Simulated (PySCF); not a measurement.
An unknown gives this computed stick spectrum. The calculation used PySCF, TDDFT wB97X-D/def2-SVPD, vertical, gas phase, core orbitals frozen in the response. Geometries: PBE0-D3(BJ)/def2-SVP, one conformer each. Relativistic effects are left out although some hold elements past zinc.

```
state  λ (nm)       f
   S1   275.9  0.0000
   S2   200.8  0.0001
   S3   192.8  0.0062
   S4   192.1  0.0018
   S5   184.8   0.043
   S6   175.8  0.0019
   S7   172.4   0.056
   S8   166.0   0.035
   S9   164.9  0.0009
  S10   163.5   0.048
```

Orbital energies (eV): HOMO-3 -11.35, HOMO-2 -10.51, HOMO-1 -10.32, HOMO -9.19, LUMO 0.88, LUMO+1 1.48, LUMO+2 1.81.

Question: Which structure fits?
A. `CCNCC`
B. `[GeH2]([C]#C)/[CH]=N\[H]`
C. `BN(C)C`

Answer: B. Its S1, at 4.49 eV, is the lowest among the candidates; the nearest of the others has S1 at 6.34 eV. S1 is HOMO→LUMO (93%). Löwdin shares by element: HOMO nitrogen 48%, carbon 20% or more, germanium 12%, hydrogen 7% or more; LUMO nitrogen 35%, carbon 33% or more, germanium 14%, hydrogen 4% or more. At the same level the other candidates give, for their lowest levels:
- `CCNCC`: 195 nm (f 0.003); 175 nm (f 0.038); 169 nm (f 0.031); 159 nm (f 0.103); 149 nm (f 0.049); T1 6.21 eV; HOMO -8.26, LUMO 2.47 eV
- `BN(C)C`: 174 nm (f 0.288); 172 nm (f 0.006); 171 nm (f 0.000); 145 nm (f 0.000); 145 nm (f 0.055); T1 5.35 eV; HOMO -9.30, LUMO 2.10 eV

The values belong to the conformer `[H]/[N:5]=[CH:4]\[GeH2:3][C:2]#[CH:1]`: C2–Ge3–C4–N5 0°.
Triplets come from the Tamm–Dancoff approximation.

Time and hardware: 3 timed runs behind this (TDDFT wB97X-D/def2-SVPD; inputs of 10 to 16 atoms) needed 30 s to 1.8 min of wall time each, on one thread of Intel Xeon at 2.7 GHz (where recorded). Some hosts were shared, so the times are rough.
